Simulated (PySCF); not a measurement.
Species: PtCp(CN)(PH3), C6H8NPPt (singlet state).
Cartesian coordinates in Å at the PBE0-D3(BJ)/def2-SVP level; atoms count from 1:
```xyz
17
C6H8NPPt angstrom
Pt     0.1584    0.0947   -0.4961
C      1.3861    0.3594    1.3842
C      1.0072   -1.0434    1.4537
C     -0.3787   -1.1053    1.5733
C     -0.8838    0.2522    1.5559
C      0.2213    1.1490    1.5769
H      2.4079    0.7316    1.3221
H      1.6915   -1.8866    1.3777
H     -0.9849   -2.0093    1.6009
H     -1.9292    0.5359    1.6753
H      0.1766    2.2349    1.6302
C      1.5212    0.0893   -1.8907
N      2.3298    0.0870   -2.7298
P     -1.3528    0.1196   -2.1232
H     -2.1903   -1.0129   -2.3076
H     -0.8534    0.2786   -3.4362
H     -2.3553    1.1248   -2.1062
```

The closed-shell ground state was solved at several levels (PySCF, density fitting, gas phase). Atoms past krypton carry effective core potentials; spin–orbit coupling is left out.

```csv
level,basis functions,HOMO (eV),LUMO (eV),gap (eV),dipole (D)
PBE0/pcSseg-1 (def2-TZVP on Pt),223,-5.98,-1.53,4.45,6.73
B3LYP/def2-SVPD,263,-5.80,-1.81,3.99,6.75
```

(1) Estimate the row for B3LYP/pcSseg-1 (def2-TZVP on Pt), a basis of 223 functions; the other rows only guide the guess.

(2) Over all these levels, which gives the widest orbital gap and which the narrowest?

(3) How far do the dipole and the HOMO energy spread over the levels?

## Answers

(1) HOMO -5.76 eV, LUMO -1.73 eV, gap 4.03 eV, dipole 6.69 D.

(2) PBE0/pcSseg-1 (def2-TZVP on Pt) (global hybrid, 25 % exact exchange) has the widest, 4.45 eV, and B3LYP/def2-SVPD (global hybrid, 20 % exact exchange) the narrowest, 3.99 eV. Functional and basis both differ between the two, so the spread mixes both effects.

(3) The dipole runs from 6.69 to 6.75 D (mean 6.72 D) and the HOMO from -5.98 to -5.76 eV.

Wall time of the runs with 17 atoms in the input: B3LYP/pcSseg-1 Pt:def2-TZVP NMR shielding, 2.3 min; PBE0/pcSseg-1 Pt:def2-TZVP NMR shielding, 3.2 min; TDDFT B3LYP/def2-SVPD, 4.3 min. They ran on one thread of Intel Xeon at 2.5 GHz. Each time covers all that its run computed. The hosts were shared, so the times are rough.
